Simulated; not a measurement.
A nucleus of charge 89.5 with 88 electrons, 88 electrons, occupied as [Rn] 5f1 6d1. Calculated with a radial shooting solver on a logarithmic mesh with Libxc functionals: scalar-relativistic Kohn-Sham, r2SCAN, spin-polarised, spherical densities, finite nucleus; open shells are filled with parallel spins first (spin-orbit coupling, left out, can overturn this in heavy ions); meta-GGA in the generalised Kohn-Sham scheme; Fermi nuclear charge, rms radius 5.7848 fm.

Unscreened Slater integrals over Kohn-Sham orbitals (hartree). They are taken over the spin-up orbitals.

| integral | value |
|---|---|
| F0(5f,5f) | 0.49113 |
| F2(5f,5f) | 0.22940 |
| F4(5f,5f) | 0.14491 |
| F6(5f,5f) | 0.10468 |
| F0(5f,6d) | 0.34521 |
| F2(5f,6d) | 0.13405 |
| F4(5f,6d) | 0.077768 |
| G1(5f,6d) | 0.11477 |
| G3(5f,6d) | 0.077265 |
| G5(5f,6d) | 0.055886 |
| F0(5f,6p) | 0.46792 |
| F2(5f,6p) | 0.22280 |
| G2(5f,6p) | 0.17794 |
| G4(5f,6p) | 0.12508 |
| F0(5f,6s) | 0.52295 |
| G3(5f,6s) | 0.17759 |
| F0(6d,6d) | 0.29352 |
| F2(6d,6d) | 0.15492 |
| F4(6d,6d) | 0.10277 |
| F0(6d,6p) | 0.34634 |
| F2(6d,6p) | 0.15930 |
| G1(6d,6p) | 0.16766 |
| G3(6d,6p) | 0.10514 |
| F0(6d,6s) | 0.36018 |
| G2(6d,6s) | 0.080003 |
| F0(6p,6p) | 0.45953 |
| F2(6p,6p) | 0.25126 |
| F0(6p,6s) | 0.50140 |
| G1(6p,6s) | 0.31450 |
| F0(6s,6s) | 0.56331 |

Derived for the open shells (J is the average intra-shell exchange parameter used in DFT+U). 5f: F4/F2 = 0.632, F6/F2 = 0.456, J = (286 F2 + 195 F4 + 250 F6)/6435 = 0.01865 hartree. 6d: Racah B = F2/49 - 5 F4/441 = 0.001996 hartree, C = 35 F4/441 = 0.008157 hartree, C/B = 4.09, F4/F2 = 0.663, J = (F2 + F4)/14 = 0.01841 hartree.

Timing: the run behind this needed 0.29 s of wall time on one thread (processor not recorded).
